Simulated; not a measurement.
The numbers below are computed, except where a source is named.
Species: No I. Configuration: [Rn] 5f14 7s2 (the NIST ground configuration).

Code: a radial shooting solver on a logarithmic mesh with Libxc functionals. Model: scalar-relativistic Kohn-Sham, LDA (Slater exchange, Perdew-Wang correlation), spin-polarised, spherical densities, finite nucleus; Fermi nuclear charge, rms radius 5.9 fm (estimated from 0.836 A^(1/3) + 0.57 fm).

Energy parts (Ry):
total: -73048.5260
kinetic: 90234.7075
electron-nucleus: -188992.4578
Hartree: 26817.9922
exchange-correlation: -1108.7679

Orbitals (lengths in bohr, moments of r in powers of bohr; r(max) is where P^2 peaks; r(90%) holds 90 % of the orbital's charge):
orbital  occ.  eigenvalue (Ry)      <r>  r(90%)    r(max)   <1/r>
1s          2        -11012.35  0.01162  0.0218  0.006640   149.7
2s          2        -2145.627  0.04873  0.0766   0.04087   35.36
2p          6        -1708.951  0.04692  0.0770   0.03613   27.62
3s          2        -558.7135   0.1262   0.186    0.1167   12.88
3p          6        -440.2604   0.1329   0.199    0.1222   10.74
3d         10        -353.3662   0.1216   0.188    0.1004   9.831
4s          2        -150.2162   0.2704   0.386    0.2586   5.649
4p          6        -111.6931   0.2961   0.427    0.2817   4.811
4d         10        -78.60103   0.3058   0.451    0.2841   4.336
4f         14        -45.54023   0.2946   0.451    0.2419   3.996
5s          2        -34.70709   0.5452   0.768    0.5233   2.633
5p          6        -22.22654   0.6209   0.882    0.5882   2.221
5d         10        -10.77400   0.7159    1.04    0.6544   1.867
5f         14         -0.44048    1.060    1.72    0.7853   1.279
6s          2         -4.70131    1.206    1.72     1.095   1.105
6p          6         -1.90355    1.566    2.29     1.351  0.8264
6d          0         -0.03135    4.306    7.54     2.462  0.3274
7s          2         -0.31834    3.717    5.55     3.076  0.3355
7p          0         -0.06239    6.170    9.43     4.956  0.2008

The highest occupied level is 7s at -4.331 eV. The density falls to 0.001 e/bohr^3 at r = 4.93 bohr. Summed over all electrons, <r^2> = 83.98 bohr^2, which gives a Langevin (diamagnetic) susceptibility term of -66.5 x 10^-6 cm^3/mol.

Time and hardware: the calculation behind this took 0.52 s of wall time on one thread (processor not recorded).
